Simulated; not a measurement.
All-electron atom: Fr78+ in [He] 2s2 2p5.

Calculated with a radial shooting solver on a logarithmic mesh with Libxc functionals: scalar-relativistic Kohn-Sham, SCAN, spin-polarised, spherical densities, finite nucleus; open shells are filled with parallel spins first (spin-orbit coupling, left out, can overturn this in heavy ions); meta-GGA in the generalised Kohn-Sham scheme; Fermi nuclear charge, rms radius 5.6951 fm.

Energy parts (eV):
total: -409727.66
kinetic: 497803.85
electron-nucleus: -925777.64
Hartree: 22442.46
exchange-correlation: -4196.33

Orbitals (lengths in bohr, moments of r in powers of bohr; r(max) is where P^2 peaks; r(90%) holds 90 % of the orbital's charge):
\begin{tabular}{lrrrrr}
orbital & occ. & eigenvalue (eV) & r(90%) & <r^2> & r(max) \\ \hline
1s up & 1 & -109687.3 & 0.0272 & 0.0003048 & 0.008948 \\
1s down & 1 & -109663.6 & 0.0272 & 0.0003047 & 0.008947 \\
2s up & 1 & -26238.90 & 0.0949 & 0.004421 & 0.05198 \\
2s down & 1 & -26201.47 & 0.0949 & 0.004426 & 0.05200 \\
2p up & 3 & -23430.24 & 0.0908 & 0.003796 & 0.04360 \\
2p down & 2 & -23386.66 & 0.0909 & 0.003802 & 0.04363 \\
\end{tabular}

The highest occupied level is 2p down at -23387 eV. The spin density at the nucleus is -118.8 e/bohr^3 (1s -594.3, 2s 475.5). Summed over all electrons, <r^2> = 0.02845 bohr^2, which gives a Langevin (diamagnetic) susceptibility term of -0.0225 x 10^-6 cm^3/mol. The density falls to 0.001 e/bohr^3 at r = 0.27 bohr.

Time and hardware: the run behind this took 0.08 s on one thread (processor not recorded).
